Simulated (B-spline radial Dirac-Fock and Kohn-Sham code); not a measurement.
## EELS cross sections of the Ra M5 (3d5/2) edge

System: neutral radium in the configuration [Rn] 7s2. Calculated with a radial B-spline solver, using the first Born approximation with generalised oscillator strengths from a Dirac-Hartree-Slater potential (longitudinal and transverse terms; continuum final states only, so no white lines or fine structure). The edge is taken at 3105.0 eV (tabulated value).

Input of the calculation (task.json; shells as n, l, electrons):

```json
{"items": [{
  "Z": 88,
  "q": 0,
  "cfg": [[1, 0, 2], [2, 0, 2], [2, 1, 6], [3, 0, 2], [3, 1, 6], [3, 2, 10], [4, 0, 2], [4, 1, 6], [4, 2, 10], [4, 3, 14], [5, 0, 2], [5, 1, 6], [5, 2, 10], [6, 0, 2], [6, 1, 6], [7, 0, 2]],
  "A": 226,
  "rrms": 5.7211,
  "do": "eels",
  "beams": [[80, 5], [80, 10], [80, 20], [80, 50], [100, 20], [100, 50], [120, 5], [120, 20], [120, 100], [200, 5], [200, 50], [300, 5], [300, 20], [300, 50]],
  "edges": {"M5": 3105.0}
}]}
```

Launch: `python xray2_run.py task.json out`

Edge shape dσ/dE in barn per eV:

| E − edge (eV) | 80 kV, 50 mrad | 120 kV, 20 mrad | 200 kV, 5 mrad |
| --- | --- | --- | --- |
| 1 | 13.8 | 6.14 | 1.13 |
| 3 | 3.11 | 1.38 | 0.255 |
| 6 | 2.23 | 0.986 | 0.182 |
| 10 | 2.13 | 0.941 | 0.173 |
| 15 | 2.09 | 0.924 | 0.170 |
| 20 | 2.02 | 0.891 | 0.164 |
| 30 | 1.91 | 0.844 | 0.155 |
| 40 | 1.86 | 0.820 | 0.150 |
| 50 | 1.80 | 0.793 | 0.145 |
| 65 | 1.73 | 0.756 | 0.138 |
| 80 | 1.67 | 0.733 | 0.133 |
| 100 | 1.62 | 0.705 | 0.127 |
| 125 | 1.55 | 0.675 | 0.121 |
| 150 | 1.50 | 0.650 | 0.116 |
| 200 | 1.41 | 0.603 | 0.107 |
| 250 | 1.32 | 0.562 | 0.0983 |
| 300 | 1.24 | 0.524 | 0.0908 |

For the first setting the maximum lies 1 eV above the edge. The intensity 300 eV above the edge is 9.0 % of the maximum.
